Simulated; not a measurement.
**MP2, SCS-MP2 and SOS-MP2 from spin components**

System: dimethylsilylene, Si(CH$_{3}$)$_{2}$ (C$_{2}$H$_{6}$Si), closed-shell singlet, geometry from GFN2-xTB. Level: frozen-core MP2/6-31G** on a restricted Hartree–Fock reference, which is unstable towards spin polarization: a lower unrestricted solution exists. Sums are taken with unrounded values, so a last digit can differ.

The input:
Input:
```yaml
crystal:
  periodic: [false, false, false]
  atoms:
    - {symbol: Si, position_ang: [-0.25781853, 0.11561357, 0.69927516]}
    - {symbol: C, position_ang: [0.74714689, 1.26727629, -0.47256628]}
    - {symbol: H, position_ang: [0.92573921, 2.24312512, -0.02482989]}
    - {symbol: H, position_ang: [0.22513318, 1.43369211, -1.41547096]}
    - {symbol: H, position_ang: [1.72091760, 0.83786826, -0.71036843]}
    - {symbol: C, position_ang: [-0.40578857, -1.42035160, -0.45329187]}
    - {symbol: H, position_ang: [0.57448304, -1.79226401, -0.75330936]}
    - {symbol: H, position_ang: [-0.95623279, -1.18077588, -1.36366825]}
    - {symbol: H, position_ang: [-0.92873070, -2.24178365, 0.03294363]}
basis:
  gaussian:
    orbitals: 6-31G__.json
magnetization: {spin_polarized: false}
correlation: {method: mp2}
```
The basis file holds 6-31G** in the JSON format of the Basis Set Exchange.

It gave an SCF energy of -368.103658 Eh, a same-spin correlation energy of -0.075978 Eh and an opposite-spin one of -0.296747 Eh.

Work out the MP2, SCS-MP2 (6/5 and 1/3) and SOS-MP2 (1.3 and 0) correlation and total energies.

MP2: -0.296747 + (-0.075978) = -0.372724 Eh, total -368.476383 Eh, as the program printed. SCS-MP2: 1.2 × (-0.296747) + (-0.075978)/3 = -0.381422 Eh, total -368.485080 Eh. SOS-MP2: 1.3 × (-0.296747) = -0.385771 Eh, total -368.489429 Eh. Opposite spins carry 80 % of the MP2 correlation; same-spin pairs are already kept apart by exchange.
